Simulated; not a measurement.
Species: the samarium ion Sm3+. Configuration: [Xe] 4f5. Calculated with a radial shooting solver on a logarithmic mesh with Libxc functionals: scalar-relativistic Kohn-Sham, SOGGA, spin-polarised, spherical densities, point nucleus; open shells are filled with parallel spins first (spin-orbit coupling, left out, can overturn this in heavy ions).

X-ray form factor f0, the Fourier transform of the density (f0(0) = 59):

sin(theta)/lambda (1/angstrom),f0 (electrons)
0.05,58.344
0.1,56.496
0.15,53.768
0.2,50.554
0.25,47.215
0.3,44.003
0.4,38.405
0.5,33.905
0.6,30.188
0.8,24.326
1,20.229
1.25,16.975
1.5,14.749
2,11.031

Run time: the run behind this took 0.34 s (wall time) on one thread (processor not recorded).
